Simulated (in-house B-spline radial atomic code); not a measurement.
A radial electron density 4πr²n(r) was computed for an atom or ion in its tabulated ground configuration with a B-spline radial code for spherical atoms; method: Dirac-Kohn-Sham PBE, spherical fractional occupations. Columns: r (bohr), 4πr²n(r) (electrons per bohr), bar.

```
0.000353    4.003 #
0.000439    5.563 #
0.000548    7.723 ##
0.000682     10.6 ###
 0.00085    14.48 ####
 0.00106    19.63 #####
 0.00132     26.3 #######
 0.00164    34.72 #########
 0.00205    45.51 ############
 0.00255    58.26 ###############
 0.00318    73.16 ###################
 0.00396    89.31 #######################
 0.00493    105.5 ############################
 0.00615    119.9 ###############################
 0.00766    129.8 ##################################
 0.00954    133.4 ###################################
  0.0119    130.3 ##################################
  0.0148      123 ################################
  0.0184    117.6 ###############################
   0.023    121.3 ################################
  0.0286    136.7 ####################################
  0.0357    157.7 #########################################
  0.0444    168.4 ############################################
  0.0554      159 ##########################################
   0.069      140 #####################################
  0.0859    136.6 ####################################
   0.107      154 ########################################
   0.133      160 ##########################################
   0.166    130.6 ##################################
   0.207    98.88 ##########################
   0.258    102.9 ###########################
   0.321    113.4 ##############################
     0.4    90.22 ########################
   0.499    53.78 ##############
   0.621    36.93 ##########
   0.774     31.7 ########
   0.964    22.99 ######
     1.2     13.6 ####
     1.5    8.152 ##
    1.86     5.12 #
    2.32    2.494 #
    2.89    0.789 
    3.61   0.1417 
    4.49  0.01329 
     5.6 0.0005195 
    6.97 7.102e-06
```

(1) Which atom or ion is it?
A. Ra3+
B. Pa5+
C. Ra4+
D. Rn4+

Results:

(1) C. The area under the curve, ∫4πr²n dr = ∫r·4πr²n d(ln r) on this logarithmic grid, is 84 electrons, which only this option has. The configuration is [Xe] 4f14 5d10 6s2 6p4.

Run time: the run behind this took 2.1 s of wall time on one thread (processor not recorded).
